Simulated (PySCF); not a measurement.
Isomers of C7H10O, one GFN2-xTB conformer each. Single-point energies are computed at PBE0/pcSseg-1 (PySCF, gas phase, no added dispersion term), electronic only.

```json
{"SMILES": "OC[C@@]12C=CC[C@@H]1C2", "GFN2-xTB relative energy (kJ/mol)": "101.2"}
{"SMILES": "C=C/C=C/C(=C)OC", "GFN2-xTB relative energy (kJ/mol)": "197.5"}
{"SMILES": "O=C[C@]12CC[C@H](C1)C2", "GFN2-xTB relative energy (kJ/mol)": "68.8"}
{"SMILES": "CCCc1ccoc1", "GFN2-xTB relative energy (kJ/mol)": "0.0"}
{"SMILES": "C=C[C@@H]1[C@H]2CO[C@@H]1C2", "GFN2-xTB relative energy (kJ/mol)": "140.3"}
{"SMILES": "C=C/C=C\\C=C\\CO", "GFN2-xTB relative energy (kJ/mol)": "218.6"}
```

Conformers: `[OH:1][CH2:2][C@@:3]12[CH:4]=[CH:5][CH2:6][C@@H:7]1[CH2:8]2` with H–O1–C2–C3 51°, O1–C2–C3–C4 68°; `[CH2:1]=[CH:2]/[CH:3]=[CH:4]/[C:5](=[CH2:6])[O:7][CH3:8]` with C1–C2–C3–C4 180°, C3–C4–C5–C6 180°, C4–C5–O7–C8 180°; `[O:1]=[CH:2][C@:3]12[CH2:4][CH2:5][C@H:6]([CH2:7]1)[CH2:8]2` with O1–C2–C3–C4 0°; `[CH3:1][CH2:2][CH2:3][c:4]1[cH:5][cH:6][o:7][cH:8]1` with C1–C2–C3–C4 -67°, C2–C3–C4–C5 -81°; `[CH2:1]=[CH:2][C@@H:3]1[C@H:4]2[CH2:5][O:6][C@@H:7]1[CH2:8]2` with C1–C2–C3–C4 -149°; `[CH2:1]=[CH:2]/[CH:3]=[CH:4]\[CH:5]=[CH:6]\[CH2:7][OH:8]` with C1–C2–C3–C4 179°, C3–C4–C5–C6 179°, C5–C6–C7–O8 -9°, C6–C7–O8–H -56°.

Question: What does PBE0/pcSseg-1 give for the same structures?

Answer: 
```
                     SMILES  PBE0/pcSseg-1 E (Eh)  PBE0/pcSseg-1 (kJ/mol)  GFN2-xTB (kJ/mol)  point group
                 CCCc1ccoc1            -347.51505                     0.0                0.0           C1
     O=C[C@]12CC[C@H](C1)C2            -347.49618                    49.5               68.8           Cs
     OC[C@@]12C=CC[C@@H]1C2            -347.48423                    80.9              101.2           C1
             C=C/C=C\C=C\CO            -347.46698                   126.2              218.6            –
            C=C/C=C/C(=C)OC            -347.46418                   133.6              197.5           Cs
C=C[C@@H]1[C@H]2CO[C@@H]1C2            -347.45593                   155.2              140.3           C1
```

Both levels put the same isomer lowest; measured from each level's own lowest isomer, the values differ by up to 92.4 kJ/mol (C=C/C=C\C=C\CO: 218.6 against 126.2). As drawn, the lowest has an aromatic ring, which the highest lacks; the highest has a four-membered ring and a C=C bond outside aromatic rings, which the lowest lacks. Neighbours about 10 kJ/mol apart or less (C=C/C=C\C=C\CO and C=C/C=C/C(=C)OC) can change places with a better method, another conformer or zero-point energy.

Question: Which frontier levels, dipoles and rotational constants go with these structures?

Answer: 
```json
{"SMILES": "CCCc1ccoc1", "HOMO (eV, PBE0/pcSseg-1)": "-6.47", "LUMO (eV)": "0.42", "dipole (D)": "0.91", "A, B, C (MHz)": "4456, 1327, 1202"}
{"SMILES": "O=C[C@]12CC[C@H](C1)C2", "HOMO (eV, PBE0/pcSseg-1)": "-7.26", "LUMO (eV)": "-0.73", "dipole (D)": "3.01", "A, B, C (MHz)": "4260, 1730, 1535"}
{"SMILES": "OC[C@@]12C=CC[C@@H]1C2", "HOMO (eV, PBE0/pcSseg-1)": "-6.77", "LUMO (eV)": "0.41", "dipole (D)": "1.86", "A, B, C (MHz)": "4315, 1611, 1382"}
{"SMILES": "C=C/C=C\\C=C\\CO", "HOMO (eV, PBE0/pcSseg-1)": "-6.17", "LUMO (eV)": "-1.31", "dipole (D)": "1.47", "A, B, C (MHz)": "5021, 786.3, 684.8"}
{"SMILES": "C=C/C=C/C(=C)OC", "HOMO (eV, PBE0/pcSseg-1)": "-6.12", "LUMO (eV)": "-1.21", "dipole (D)": "1.09", "A, B, C (MHz)": "5076, 939.4, 796.7"}
{"SMILES": "C=C[C@@H]1[C@H]2CO[C@@H]1C2", "HOMO (eV, PBE0/pcSseg-1)": "-6.74", "LUMO (eV)": "0.23", "dipole (D)": "1.61", "A, B, C (MHz)": "4735, 1515, 1472"}
```

Time and hardware: 6 timed runs behind this (PBE0/pcSseg-1 NMR shielding; inputs of 18 atoms) took 23 to 52 s of wall time each (median 33 s), on one thread of various Arm Neoverse processors (where recorded). Some hosts were shared with other jobs.
